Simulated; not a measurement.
Bk3+, configuration [Rn] 5f8.

Method: scalar-relativistic Kohn-Sham, PBE, spin-unpolarised, spherical densities, point nucleus; computed with a radial shooting solver on a logarithmic mesh with Libxc functionals.

Energy parts (Ry):
part                        energy
total                  -64151.7141
kinetic                 77492.2610
electron-nucleus      -164088.9733
Hartree                 23483.5709
exchange-correlation    -1038.5727

Orbitals (lengths in bohr, moments of r in powers of bohr; r(max) is where P^2 peaks):
\begin{tabular}{lrrrr}
orbital & occ. & eigenvalue (Ry) & r(max) & <r> \\ \hline
1s & 2 & -9731.329 & 0.007334 & 0.01257 \\
2s & 2 & -1858.988 & 0.04435 & 0.05275 \\
2p & 6 & -1511.750 & 0.03857 & 0.05000 \\
3s & 2 & -478.8124 & 0.1260 & 0.1363 \\
3p & 6 & -383.7249 & 0.1303 & 0.1419 \\
3d & 10 & -308.4910 & 0.1068 & 0.1295 \\
4s & 2 & -127.2820 & 0.2799 & 0.2935 \\
4p & 6 & -96.32574 & 0.3021 & 0.3188 \\
4d & 10 & -67.69443 & 0.3047 & 0.3298 \\
4f & 14 & -38.19362 & 0.2619 & 0.3214 \\
5s & 2 & -30.52200 & 0.5736 & 0.6005 \\
5p & 6 & -20.71419 & 0.6407 & 0.6793 \\
5d & 10 & -11.07546 & 0.7169 & 0.7876 \\
5f & 8 & -2.33736 & 0.8892 & 1.160 \\
6s & 2 & -6.05966 & 1.205 & 1.312 \\
6p & 6 & -3.71568 & 1.451 & 1.623 \\
\end{tabular}

The highest occupied level is 5f at -31.801 eV. For comparison, the ionisation energy in NIST's Atomic Spectra Database is 36.0 eV (semi-empirical). In exact Kohn-Sham theory the highest level is minus the ionisation energy, but local and semilocal functionals leave it too shallow, through self-interaction and a potential that decays too fast; potentials with the right tail come closer.

Beside tabulated values, note that spin-unpolarised runs miss the spin-polarisation part of the exchange energy of open shells, and scalar-relativistic runs lack spin-orbit coupling.

The calculation behind this took 0.21 s (wall time) on one thread (processor not recorded).
